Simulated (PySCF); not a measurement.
C$_{5}$H$_{6}$N (SMILES c1cc[nH+]cc1), charge +1, singlet, at a GFN2-xTB geometry. Base run: PBE/STO-3G (PySCF).

The PySCF input:
```python
from pyscf import gto, scf, dft

mol = gto.M(
    atom='''
C     1.415049   -0.016651    0.025400
C     0.727510    1.192714    0.019921
C    -0.652788    1.179944   -0.005021
N    -1.308963    0.015402   -0.023495
C    -0.680123   -1.164260   -0.018905
C     0.699499   -1.209505    0.005694
H     2.494384   -0.029351    0.044773
H     1.256347    2.132614    0.034818
H    -1.236616    2.088810   -0.010348
H    -2.327549    0.027388   -0.041779
H    -1.284983   -2.059139   -0.034914
H     1.206275   -2.161591    0.009385
''',
    basis='sto-3g',
    charge=1,
    spin=0,
    verbose=4,
)

mf = dft.RKS(mol)
mf.xc = 'pbe'
mf.kernel()
```

The base run was repeated with changes; each row names its change, and settings that it needs were set with it.

| change | ΔE vs base (eV) | <S^2> | SCF cycles | outcome |
|---|---|---|---|---|
| base | 0.00 | 0.000 | 9 | converged |
| charge = 1; multiplicity = 5; reference = restricted open-shell | 9.81 | 6.000 | 10 | converged |
| charge = 0; multiplicity = 2; reference = restricted open-shell | -2.88 | 0.750 | 10 | converged |
| charge = 2; multiplicity = 4 | 20.09 | 3.753 | 12 | converged |
| reference = unrestricted | 0.00 | 0.000 | 9 | converged |
| charge = 1; multiplicity = 3 | [?] | [?] | 13 | converged |
| charge = 0; multiplicity = 2 | -2.91 | 0.761 | 11 | converged |
| charge = 1; multiplicity = 3; reference = restricted open-shell | - | - | 14 | not converged |
| charge = 2; multiplicity = 4; reference = restricted open-shell | [?] | 3.750 | 11 | converged |
| charge = 2; multiplicity = 2 | 15.34 | 0.758 | 13 | converged |
| charge = 2; multiplicity = 2; reference = restricted open-shell | [?] | 0.750 | 12 | converged |
| charge = 1; multiplicity = 5 | 9.75 | 6.005 | 10 | converged |
| charge = 3; multiplicity = 1 | - | - | 50 | not converged |

**Question.** What belongs in the gaps?

**Answer.** 
- charge = 1; multiplicity = 3, ΔE vs base (eV): 4.86
- charge = 1; multiplicity = 3, <S^2>: 2.002
- charge = 2; multiplicity = 4; reference = restricted open-shell, ΔE vs base (eV): 20.12
- charge = 2; multiplicity = 2; reference = restricted open-shell, ΔE vs base (eV): 15.37

Open shells are given as the SCF converged; they aren't shown to be the lowest states, and a large step between rows can be another state.

All states are at the same geometry, so the differences are vertical. Another spin state of an ion may lie lower. Anions depend strongly on diffuse functions, and one that lies above the neutral species isn't bound at this level. A row whose <S^2> is well above S(S+1) is a mixture of spin states.
